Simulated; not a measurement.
CH$_{8}$O$_{2}$Si, closed shell: a saddle search.

Input (in.yaml):

```yaml
crystal:
  periodic: [false, false, false]
  atoms:
    - {symbol: Si, position_ang: [-1.228100, 0.220100, -0.395700]}
    - {symbol: O, position_ang: [-1.093500, -1.057200, 0.951800]}
    - {symbol: H, position_ang: [-0.650000, -0.332700, -1.618800]}
    - {symbol: H, position_ang: [-2.662700, -0.136900, -0.638500]}
    - {symbol: H, position_ang: [-1.410600, 1.552800, 0.175100]}
    - {symbol: H, position_ang: [-0.057200, -0.618600, 1.009700]}
    - {symbol: O, position_ang: [0.553800, 0.352800, 0.357600]}
    - {symbol: C, position_ang: [1.794800, 0.250000, -0.265100]}
    - {symbol: H, position_ang: [-1.653300, -0.909000, 1.714600]}
    - {symbol: H, position_ang: [2.556200, 0.020600, 0.485700]}
    - {symbol: H, position_ang: [1.798100, -0.539300, -1.026800]}
    - {symbol: H, position_ang: [2.052600, 1.197500, -0.749600]}
basis:
  gaussian: {orbitals: def2-SVP}
hamiltonian: {xc: pbe0, dispersion: d4}
saddle:
  max_steps: 4
  mode_guess:
    - [0.2355, 0.1594, -0.1197]
    - [0.1541, -0.1489, 0.0412]
    - [-0.0283, 0.1320, -0.2083]
    - [0.2601, -0.0672, 0.0579]
    - [0.1205, 0.0183, 0.0035]
    - [-0.6322, -0.1370, 0.3506]
    - [-0.0828, 0.1791, -0.0998]
    - [-0.0838, 0.0413, -0.0473]
    - [0.1831, -0.1399, 0.1365]
    - [-0.0578, -0.0584, -0.0156]
    - [-0.1242, -0.0002, -0.0237]
    - [0.0558, 0.0214, -0.0753]
```

Command:

```bash
dft run in.yaml --threads 4 --pin off --events-out ev --progress --plain --max-ram 9574MiB
```

The run's output:

```
Functional definition: PBE0
  name "PBE0"
  cite "Adamo & Barone, J. Chem. Phys. 110, 6158 (1999) doi:10.1063/1.478522"
  cite "Perdew, Burke & Ernzerhof, Phys. Rev. Lett. 77, 3865 (1996) doi:10.1103/PhysRevLett.77.3865"
  parent pbe
  parameter a = 0.25
  parameter kappa = 0.804
  parameter beta = 0.06672455060314922
  exchange = (1 - a)*pbe_x(kappa = kappa, mu = beta*pi^2/3) + a*exact_x
  correlation = pbe_c(beta = beta)
1053 factors; integrals over basis functions are off by at most 5.4e-4 eV
mean field evaluation 1: about -13117.4524 eV, gradient 5.2e1 eV
mean field evaluation 2: about -13113.7530 eV, gradient 6.9e1 eV
mean field evaluation 4: about -13122.5976 eV, gradient 3.0e0 eV
mean field evaluation 8: about -13122.6310 eV, gradient 2.5e-2 eV
mean field -13122.63101247 eV, -482.2477948694 hartree, gradient 5.6e-6 eV, S^2 0.000000; 0 other end points of the search recorded, 0 dependent functions left out
the calculation of the forces begins
reference -13122.63103947 eV, -482.2477958618 hartree; 22, 22 occupied and 78, 78 virtual orbitals, 1053 factors
these checks for a lower state are left out or cut short: stability, starts, cluster_reference, orbital_swaps, neighbouring_geometries, increment
1053 factors; integrals over basis functions are off by at most 5.4e-4 eV
mean field evaluation 16: about -13122.6075 eV, gradient 5.4e-1 eV
mean field -13122.62592188 eV, -482.2476077937 hartree, gradient 2.6e-6 eV, S^2 0.000000; 0 other end points of the search recorded, 0 dependent functions left out
the calculation of the forces begins
reference -13122.62594886 eV, -482.2476087854 hartree; 22, 22 occupied and 78, 78 virtual orbitals, 1053 factors
these checks for a lower state are left out or cut short: stability, starts, cluster_reference, orbital_swaps, neighbouring_geometries, increment
1053 factors; integrals over basis functions are off by at most 5.5e-4 eV
mean field -13122.62067841 eV, -482.2474150998 hartree, gradient 9.1e-7 eV, S^2 0.000000; 0 other end points of the search recorded, 0 dependent functions left out
the calculation of the forces begins
reference -13122.62070544 eV, -482.2474160930 hartree; 22, 22 occupied and 78, 78 virtual orbitals, 1053 factors
saddle step   1: F+E_penalty+E_count = -13122.79673075 eV  max|allowed force component| = 8.036e-1 eV/Å  curvature = -2.9861 eV/Å²  mode residual = 6.48e0 eV/Å²  Δτ_max = 0.0000 Å  (1 rotations, 3 force calls, 59 SCF iters)  cluster: 3 rotations left out, max|force component along them| = 7.613e-8 eV/Å
saddle step   2: F+E_penalty+E_count = -13122.86528827 eV  max|allowed force component| = 9.093e-1 eV/Å  curvature = -2.3069 eV/Å²  mode residual = 4.83e0 eV/Å²  Δτ_max = 0.1577 Å  (1 rotations, 3 force calls, 63 SCF iters)  cluster: 3 rotations left out, max|force component along them| = 9.806e-8 eV/Å
saddle step   3: F+E_penalty+E_count = -13122.93453758 eV  max|allowed force component| = 8.680e-1 eV/Å  curvature = -2.6813 eV/Å²  mode residual = 3.75e0 eV/Å²  Δτ_max = 0.1244 Å  (1 rotations, 3 force calls, 62 SCF iters)  cluster: 3 rotations left out, max|force component along them| = 6.281e-8 eV/Å
saddle step   4: F+E_penalty+E_count = -13122.98719409 eV  max|allowed force component| = 4.349e-1 eV/Å  curvature = -2.7357 eV/Å²  mode residual = 3.57e0 eV/Å²  Δτ_max = 0.0964 Å  (1 rotations, 3 force calls, 54 SCF iters)  cluster: 3 rotations left out, max|force component along them| = 2.946e-7 eV/Å
Error: the saddle search did not converge after 4 steps: max|allowed force component| = 4.35e-1 eV/Å (threshold 5.0e-2). At the last step the curvature along the mode is -2.736 eV/Å² (extrapolated from the last rotation, not read by a force call), negative, as on the way to a saddle point. To go on, set a larger `saddle.max_steps` (a set value also replaces the default of 250 for a search that goes on from a second negative curvature), or search again from the last step's geometry and mode. Where this run's directory can be resumed (`checkpoint.write`), a resume goes on for up to `saddle.max_steps` more
F+E_penalty+E_count at the last step = -13122.98719409 eV
to start another search from the last step: its geometry and its mode (saddle.mode_guess, Cartesian):
  atoms:
    - { symbol: Si, position_ang: [-1.18059894, 0.22869192, -0.37225001] }
    - { symbol: O, position_ang: [-1.04189786, -1.06091423, 1.04347769] }
    - { symbol: H, position_ang: [-0.56273647, -0.02681533, -1.74259982] }
    - { symbol: H, position_ang: [-2.59211460, -0.27650702, -0.61107020] }
    - { symbol: H, position_ang: [-1.45499022, 1.68784817, -0.07164385] }
    - { symbol: H, position_ang: [-0.05309921, -0.60627949, 1.15663457] }
    - { symbol: O, position_ang: [0.54082069, 0.31415874, 0.44031907] }
    - { symbol: C, position_ang: [1.74073097, 0.21037067, -0.25948488] }
    - { symbol: H, position_ang: [-1.66351619, -1.03134241, 1.78550140] }
    - { symbol: H, position_ang: [2.56353346, -0.02655081, 0.43809889] }
    - { symbol: H, position_ang: [1.70603776, -0.57512330, -1.04287729] }
    - { symbol: H, position_ang: [1.99793062, 1.16256309, -0.76410556] }
  mode_guess:
    - [0.27065732, 0.16506366, -0.13717136]
    - [0.08546048, -0.14512370, 0.08298197]
    - [0.01133846, 0.10062060, -0.21143829]
    - [0.26458780, -0.06911164, 0.06639055]
    - [0.05245649, 0.07318427, -0.02961606]
    - [-0.52962358, -0.25315454, 0.44153320]
    - [-0.09976210, 0.18712718, -0.17293644]
    - [-0.05771800, 0.05592995, -0.06771002]
    - [0.11104928, -0.09742504, 0.14570737]
    - [-0.10168686, -0.02287633, -0.01884056]
    - [-0.08863089, 0.00366744, -0.01009496]
    - [0.08187161, 0.00209815, -0.08880541]


[the SCF lines of later steps are left out]
```

Hardware: 4 CPU threads of an Arm Neoverse V2, shared host. Wall time about 9.5 s.


The run did not converge within its limit. Four steps were allowed, too few from this start.